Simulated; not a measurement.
## A barrier at the coupled-cluster level

Start structure (CH₄BFS, singlet), relaxed at PBE0-D4/def2-TZVP:

```
8
angstrom
B -0.1967 -0.1002 -0.4284
F -1.3393 0.1124 -1.0797
S 1.1166 -1.0211 -1.2565
H 0.4542 -1.2288 -2.4073
C -0.0213 0.4467 1.0198
H -0.1495 1.5342 1.0208
H -0.8092 0.0439 1.6647
H 0.9451 0.2126 1.4665
```

The step: CH₄BFS ([CH3][B]([F])[SH]) → CH₃BS ([CH3][B][S]) + HF; bonds formed: F2–H4; bonds broken: B1–F2, S3–H4. Program: an electronic-structure code. Basis: def2-TZVPP and def2-QZVPP. Cores are frozen in the correlated methods. Extrapolation: Hartree–Fock as exp(−7.88 √X), correlation as X^−2.97. Energies below are by CCSD(T) at an estimated basis limit (MP2 extrapolated from triple and quadruple zeta, plus CCSD(T) − MP2 in triple zeta).

Task: What are the electronic barrier and the energy of the step, from the start structure to the end structure? (An estimate is asked for; the value comes from the calculation.)

Result: The calculation gives: Barrier 2.275 eV; step energy 1.543 eV (uphill); reverse barrier, their difference, 0.732 eV. Barrier and step energy count from the start structure, the reverse barrier from the end structure.

The saddle point: One imaginary mode of 642i cm⁻¹.
| pair | start (Å) | saddle (Å) | end (Å) |
| --- | --- | --- | --- |
| F2–H4 | 2.60 | 1.05 | 0.93 |
| B1–F2 | 1.33 | 1.71 | 3.07 |
| S3–H4 | 1.34 | 1.83 | 2.34 |

Zero-point energy (harmonic, PBE0-D4): ZPE is 1.450 eV at the start and 1.368 eV at the saddle, so the barrier goes from 2.275 to 2.192 eV.

First-order rate constant out of the start structure at 498 K by transition-state theory, with harmonic vibrational free energies alone and no tunnelling: ΔA‡ = 2.216 eV, so k = (kB T/h) exp(−ΔA‡/kB T) ≈ 10^-9 s⁻¹ (an order of magnitude at best: rotation, the number of equivalent paths and anharmonicity are left out).

T1 diagnostic: at most 0.016. The end structure is not quite a true minimum (one mode of 34i cm⁻¹).

Labels in which every atom is bracketed show which atoms are joined, not bond orders.

For scale, one of the runs: CCSD(T)/def2-TZVPP, 191 basis functions, launched by `dft run in.yaml --threads 2 --pin off --events-out ev --progress --plain --max-ram 4352MiB`. Hardware: 2 CPU threads of an Arm Neoverse V2, shared host. Wall time 58 s; peak host memory 2.1 GiB.
